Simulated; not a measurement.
A nudged elastic band was laid between two geometries of ClH6MgNSi (10 atoms, charge 0, multiplicity 1).

Theory: RKS PBE-D4/def2-mTZVP.

```json
{"movable images": "9", "climbing image": "yes", "spring": "5.0 eV/Å²", "optimiser": "quadratic models (default)", "start path": "through a guess of the saddle point", "force threshold": "0.03 eV/Å", "iteration limit": "60", "end points": "relaxed"}
```

Initial state:

```xyz
10
Properties=species:S:1:pos:R:3
Mg -1.138 -0.042 -1.350
N 0.763 0.276 -0.823
Cl -2.847 -0.190 -2.762
H -1.201 -0.336 0.562
Si 0.247 -0.124 1.223
H 1.497 -0.365 -1.146
H 1.170 1.214 -0.917
H 1.222 -1.267 1.140
H -0.397 -0.453 2.567
H 0.684 1.287 1.504
```

Final state:

```xyz
10
Properties=species:S:1:pos:R:3
Mg -0.877 -0.122 -0.377
N 0.766 0.401 -1.736
Cl -2.422 -0.197 -2.044
H 1.712 0.551 -1.369
Si -0.254 -0.352 2.117
H 0.831 -0.328 -2.457
H 0.499 1.250 -2.247
H 0.819 -1.384 2.371
H -1.386 -0.736 3.032
H 0.312 0.917 2.709
```

Which bonds break or form, and what moves?

Bonds broken: Mg1–H4, H4–Si5. Bonds formed: N2–H4.

Give the energies along the band, and the barrier.

It converged. The highest image is number 5 of 0 to 10, 0.79 eV above the first end and 1.62 eV above the last; the last end lies 0.82 eV below the first. A vibrational analysis at the climbing image gives one clearly imaginary mode, 946i cm⁻¹: a first-order saddle point. The orbitals stay closed-shell, which can raise the energy where a bond breaks towards radicals; this wasn't checked here.

```csv
image,path coordinate (Å),energy (eV),Mg1–H4 (Å),H4–Si5 (Å),N2–H4 (Å)
0,0.00,0.00,1.94,1.61,2.48
1,1.21,0.06,2.13,1.52,2.84
2,2.42,0.14,2.18,1.51,3.11
3,3.63,0.20,2.21,1.50,3.09
4,4.83,0.27,2.27,1.51,2.65
5,6.04,0.79,2.04,1.77,1.54
6,6.69,-0.08,2.15,2.34,1.07
7,7.34,-0.52,2.44,2.79,1.03
8,8.00,-0.72,2.64,3.21,1.03
9,8.65,-0.80,2.77,3.64,1.03
10,9.30,-0.82,2.85,4.10,1.03
```

What is the geometry of the highest image?


```xyz
10
Properties=species:S:1:pos:R:3
Mg -0.973 -0.034 -1.196
N 0.947 0.371 -1.491
Cl -3.109 -0.357 -1.715
H 0.667 0.139 0.002
Si -0.021 -0.206 1.593
H 1.615 -0.302 -1.881
H 1.308 1.304 -1.711
H 0.811 -1.327 2.141
H -1.460 -0.604 1.827
H 0.213 1.017 2.430
```

What are the harmonic wavenumbers there?

946i, 17, 77, 92, 162, 174, 264, 341, 375, 394, 574, 603, 629, 836, 894, 900, 1130, 1288, 1560, 2091, 2147, 2157, 3399, 3492 cm⁻¹.

Time of the run: 5.6 min on 2 threads of Arm Neoverse V1, on a shared host, peak memory 0.14 GiB.
